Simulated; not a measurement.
The numbers below are computed, except where a source is named.
All-electron atom: the rutherfordium ion Rf+ in [Rn] 5f14 7s2 7d1 (not the ground configuration).

Level of theory: Dirac Kohn-Sham, PBE, spin-unpolarised, spherical densities, finite nucleus; open shells fill j = l - 1/2 first; Fermi nuclear charge, rms radius 5.95 fm (estimated from 0.836 A^(1/3) + 0.57 fm) (a radial shooting solver on a logarithmic mesh with Libxc functionals).

Energy parts (hartree):
total: -38712.4625
kinetic: 51354.6966
electron-nucleus: -103560.4485
Hartree: 14098.5287
exchange-correlation: -605.2392

Orbitals (lengths in bohr, moments of r in powers of bohr; <r^-3> diverges for s and p1/2; r(max) is where P^2 peaks; r(90%) holds 90 % of the orbital's charge):
| orbital | occ. | eigenvalue (hartree) | r(90%) | r(max) | <r^-3> |
|---|---|---|---|---|---|
| 1s1/2 | 2 | -5774.606 | 0.0212 | 0.006357 | - |
| 2s1/2 | 2 | -1133.311 | 0.0741 | 0.03978 | - |
| 2p1/2 | 2 | -1099.893 | 0.0632 | 0.02712 | - |
| 2p3/2 | 4 | -835.6068 | 0.0792 | 0.03777 | 55710 |
| 3s1/2 | 2 | -297.2290 | 0.180 | 0.1133 | - |
| 3p1/2 | 2 | -281.3699 | 0.172 | 0.1039 | - |
| 3p3/2 | 4 | -218.5638 | 0.202 | 0.1247 | 14610 |
| 3d3/2 | 4 | -193.6853 | 0.179 | 0.09487 | 2631 |
| 3d5/2 | 6 | -182.0182 | 0.187 | 0.1002 | 1864 |
| 4s1/2 | 2 | -81.34456 | 0.374 | 0.2510 | - |
| 4p1/2 | 2 | -73.81690 | 0.374 | 0.2457 | - |
| 4p3/2 | 4 | -56.47061 | 0.429 | 0.2845 | 4122 |
| 4d3/2 | 4 | -44.65326 | 0.429 | 0.2708 | 715.5 |
| 4d5/2 | 6 | -41.65172 | 0.444 | 0.2813 | 490.6 |
| 4f5/2 | 6 | -26.08438 | 0.433 | 0.2329 | 129.6 |
| 4f7/2 | 8 | -25.23155 | 0.440 | 0.2374 | 119.1 |
| 5s1/2 | 2 | -19.63792 | 0.741 | 0.5066 | - |
| 5p1/2 | 2 | -16.43762 | 0.766 | 0.5146 | - |
| 5p3/2 | 4 | -11.79191 | 0.884 | 0.5905 | 1095 |
| 5d3/2 | 4 | -7.11922 | 0.976 | 0.6197 | 165.6 |
| 5d5/2 | 6 | -6.44091 | 1.02 | 0.6428 | 111.0 |
| 6s1/2 | 2 | -3.33544 | 1.62 | 1.049 | - |
| 6p1/2 | 2 | -2.33530 | 1.80 | 1.125 | - |
| 6p3/2 | 4 | -1.57222 | 2.19 | 1.339 | 166.0 |
| 5f5/2 | 6 | -1.21177 | 1.45 | 0.7354 | 17.57 |
| 5f7/2 | 8 | -1.10172 | 1.50 | 0.7511 | 15.63 |
| 7s1/2 | 2 | -0.58630 | 4.12 | 2.560 | - |
| 7d3/2 | 1 | -0.13991 | 9.62 | 6.149 | 1.265 |
| 7d5/2 | 0 | -0.13471 | 9.91 | 6.376 | 0.8712 |

The highest occupied level is 7d3/2 at -3.807 eV. Summed over all electrons, <r^2> = 112.1 bohr^2, which gives a Langevin (diamagnetic) susceptibility term of -88.8 x 10^-6 cm^3/mol. The electron density at the nucleus is 1.719e+07 e/bohr^3. The density falls to 0.001 e/bohr^3 at r = 4.67 bohr.

The calculation behind this took 0.22 s of wall time on one thread (processor not recorded).
